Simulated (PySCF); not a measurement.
H₄F₃NOSi₂, singlet, geometry from GFN2-xTB; HF/6-31G, IEF-PCM(water) (PySCF).

Input for PySCF:
```python
from pyscf import gto, scf, solvent

mol = gto.Mole()
mol.atom = '''
    Si   -1.03707030    0.35814637    0.23207245
    F    -1.74914992   -0.51809760    1.33787192
    F    -1.14910743    1.86423490    0.68802060
    F    -1.90521009    0.19256663   -1.07731668
    O     0.47219515   -0.01995508    0.03637194
    Si    1.63870030   -1.06902852   -0.47263341
    N     3.01549968   -0.05548155   -0.50519068
    H     1.31330265   -1.49228170   -1.82882523
    H     1.60202136   -2.15744987    0.50645717
    H     3.08360103    0.72343310    0.13047835
    H     3.92340294   -0.42167562   -0.73207996
'''
mol.basis = '6-31g'
mol.verbose = 4
mol.build()

mf = scf.RHF(mol)
mf = mf.PCM()
mf.with_solvent.method = 'IEF-PCM'
mf.with_solvent.eps = 78.3553
mf.with_solvent.vdw_scale = 1.0
mf.kernel()
```

Question: Predict the main parts of the log of this PySCF run.

Answer: 
```
PySCF version 2.14.0

[INPUT] verbose = 4
[INPUT] num. atoms = 11
[INPUT] num. electrons = 74
[INPUT] charge = 0
[INPUT] spin (= nelec alpha-beta = 2S) = 0
[INPUT] symmetry False subgroup None
[INPUT] Mole.unit = angstrom
[INPUT] Symbol           X                Y                Z      unit          X                Y                Z       unit  Magmom
[INPUT]  1 Si    -1.037070300000   0.358146370000   0.232072450000 AA   -1.959778838921   0.676798551807   0.438553371557 Bohr   0.0
[INPUT]  2 F     -1.749149920000  -0.518097600000   1.337871920000 AA   -3.305414299605  -0.979062569794   2.528211518546 Bohr   0.0
[INPUT]  3 F     -1.149107430000   1.864234900000   0.688020600000 AA   -2.171498330403   3.522893392856   1.300170502059 Bohr   0.0
[INPUT]  4 F     -1.905210090000   0.192566630000  -1.077316680000 AA   -3.600325279858   0.363898191430  -2.035833474626 Bohr   0.0
[INPUT]  5 O      0.472195150000  -0.019955080000   0.036371940000 AA    0.892319510848  -0.037709635994   0.068733005219 Bohr   0.0
[INPUT]  6 Si     1.638700300000  -1.069028520000  -0.472633410000 AA    3.096694767243  -2.020171122149  -0.893147702219 Bohr   0.0
[INPUT]  7 N      3.015499680000  -0.055481550000  -0.505190680000 AA    5.698468523914  -0.104844934466  -0.954672025883 Bohr   0.0
[INPUT]  8 H      1.313302650000  -1.492281700000  -1.828825230000 AA    2.481782327166  -2.820003713700  -3.455978814395 Bohr   0.0
[INPUT]  9 H      1.602021360000  -2.157449870000   0.506457170000 AA    3.027381616103  -4.076989381778   0.957065345122 Bohr   0.0
[INPUT] 10 H      3.083601030000   0.723433100000   0.130478350000 AA    5.827161424127   1.367090428445   0.246568346685 Bohr   0.0
[INPUT] 11 H      3.923402940000  -0.421675620000  -0.732079960000 AA    7.414157032913  -0.796851435206  -1.383430625683 Bohr   0.0

nuclear repulsion = 506.352840268847
number of shells = 47
number of NR pGTOs = 218
number of NR cGTOs = 79
basis = 6-31g
ecp = {}

******** <class 'pyscf.solvent._attach_solvent.PCMRHF'> ********
method = PCMRHF
initial guess = minao
damping factor = 0
level_shift factor = 0
DIIS = <class 'pyscf.scf.diis.CDIIS'>
diis_start_cycle = 1
diis_space = 8
diis_damp = 0
SCF conv_tol = 1e-09
SCF conv_tol_grad = None
SCF max_cycles = 50
direct_scf = True
direct_scf_tol = 1e-13
******** <class 'pyscf.solvent.pcm.PCM'> (In testing) ********

WARN: PCM is an experimental feature. It is still in testing.
Features and APIs may be changed in the future.

lebedev_order = 29 (302 grids per sphere)
eps = 78.3553
frozen = False
Set gradient conv threshold to 3.16228e-05
Initial guess from minao.
PCM E_diel = -0.00218931468536085
Solvent Energy = -0.00218931468536085
init E= -1008.75178631014
  HOMO = -0.2616687497263  LUMO = 0.0539025805960742  gap/eV = 8.58713
PCM E_diel = -0.0402778892735409
Solvent Energy = -0.0402778892735409
cycle= 1 E= -1007.75222951394  delta_E=    1  |g|= 0.768  |ddm|=  3.1
  HOMO = -0.38413922951967  LUMO = 0.139962826717525  gap/eV = 14.26154
PCM E_diel = -0.0327868493266696
Solvent Energy = -0.0327868493266696
cycle= 2 E= -1007.84597207202  delta_E= -0.0937  |g|= 0.401  |ddm|= 0.96
  HOMO = -0.398439715624261  LUMO = 0.135209413923177  gap/eV = 14.52133
PCM E_diel = -0.0351571338499768
Solvent Energy = -0.0351571338499768
cycle= 3 E= -1007.87231079531  delta_E= -0.0263  |g|= 0.0429  |ddm|= 0.255
  HOMO = -0.394664045272062  LUMO = 0.141841212929192  gap/eV = 14.59905
PCM E_diel = -0.0354410152359884
Solvent Energy = -0.0354410152359884
cycle= 4 E= -1007.8729625169  delta_E= -0.000652  |g|= 0.00955  |ddm|= 0.0767
  HOMO = -0.394127187311888  LUMO = 0.141670047137929  gap/eV = 14.57979
PCM E_diel = -0.0355118442075896
Solvent Energy = -0.0355118442075896
cycle= 5 E= -1007.87299106295  delta_E= -2.85e-05  |g|= 0.00436  |ddm|= 0.0146
  HOMO = -0.394299768491529  LUMO = 0.141715351276402  gap/eV = 14.58571
PCM E_diel = -0.0355773268842011
Solvent Energy = -0.0355773268842011
cycle= 6 E= -1007.87299712526  delta_E= -6.06e-06  |g|= 0.000787  |ddm|= 0.00652
  HOMO = -0.394290679057171  LUMO = 0.141731900574056  gap/eV = 14.58592
PCM E_diel = -0.0355940178932359
Solvent Energy = -0.0355940178932359
cycle= 7 E= -1007.87299760415  delta_E= -4.79e-07  |g|= 0.000137  |ddm|= 0.00257
  HOMO = -0.39426937126256  LUMO = 0.141733257512429  gap/eV = 14.58537
PCM E_diel = -0.0355950669389868
Solvent Energy = -0.0355950669389868
cycle= 8 E= -1007.87299762036  delta_E= -1.62e-08  |g|= 4.32e-05  |ddm|= 0.000511
  HOMO = -0.394279909870967  LUMO = 0.141732335926512  gap/eV = 14.58564
PCM E_diel = -0.0355953602745419
Solvent Energy = -0.0355953602745419
cycle= 9 E= -1007.87299762124  delta_E= -8.75e-10  |g|= 1.45e-05  |ddm|= 9.01e-05
  HOMO = -0.394276437275316  LUMO = 0.141732384838874  gap/eV = 14.58554
PCM E_diel = -0.0355953561626545
Solvent Energy = -0.0355953561626545
Extra cycle  E= -1007.87299762133  delta_E= -9.75e-11  |g|= 6.8e-06  |ddm|= 2.75e-05
converged SCF energy = -1007.87299762133
```
